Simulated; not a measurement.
Reactions of FGeH5O2Si (`O[SiH](F)[O][GeH3]`).

Calculated with an electronic-structure code (gas phase, PBE0-D4/def2-TZVP geometries, no zero-point term in ΔE). CCSD(T)/CBS is the MP2 limit (def2-TZVPP, def2-QZVPP) plus CCSD(T) − MP2 in def2-TZVPP, frozen cores. This one scheme is used for every species. def2 core potentials past Kr. For Ge, Se, Te outer-core shells are correlated without core-valence functions, which leaves a few kJ/mol of doubt a bond. Scalar relativity is left out up to krypton. Each species was taken in one conformer, which may not be the lowest. Close contacts that the SMILES don't draw, and that count in the energies: Cl···B 2.13 Å in `BC(C)Cl`.

Task: Order these by ΔE at CCSD(T)/CBS, lowest first. (Estimate.)
A. `O[SiH](F)[O][GeH3]` + `BS` → `B[S][GeH3]` + `O[SiH](O)F`
B. `O[SiH](F)[O][GeH3]` + `[NH2][GeH3]` → `[GeH3][NH][GeH3]` + `O[SiH](O)F`
C. `O[SiH](F)[O][GeH3]` + H₂Te → `O[SiH](F)[TeH]` + `[OH][GeH3]`
D. `O[SiH](F)[O][GeH3]` + `N[Si](O)(F)F` → `O[SiH](F)N[Si](O)(F)F` + `[OH][GeH3]`
E. `O[SiH](F)[O][GeH3]` + `CSCN` → `NC[S][GeH3]` + `CO[SiH](O)F`
F. `O[SiH](F)[O][GeH3]` + `BC(C)Cl` → `B[CH](Cl)[GeH3]` + `CO[SiH](O)F`
G. `O[SiH](F)[O][GeH3]` + `NCN[SiH3]` → `F[SiH2][O][GeH3]` + `NC(O)N[SiH3]`
H. `O[SiH](F)[O][GeH3]` + `C[SeH]` → `C[Se][SiH](O)F` + `[OH][GeH3]`

Result: A (-0.3 kcal/mol), B (+7.3 kcal/mol), E (+12.0 kcal/mol), D (+14.0 kcal/mol), H (+17.8 kcal/mol), C (+20.1 kcal/mol), F (+27.5 kcal/mol), G (+38.8 kcal/mol).

Largest T1 diagnostic: 0.015, for `BS`.

Wall times of runs on species here (3 to 13 atoms): PBE0-D4/def2-TZVPP single point (21 runs), 0.25 to 6 s each on 2 to 4 threads, plus one NVIDIA H100 GPU for one of the runs; PBE0-D4/def2-TZVP vibrational analysis (17 runs), 1.5 s to 4.3 min each on 2 to 4 threads. They ran on various AMD EPYC, Arm Neoverse and Intel Xeon processors (where recorded). Some hosts and some GPUs were shared, and the program was a development build.
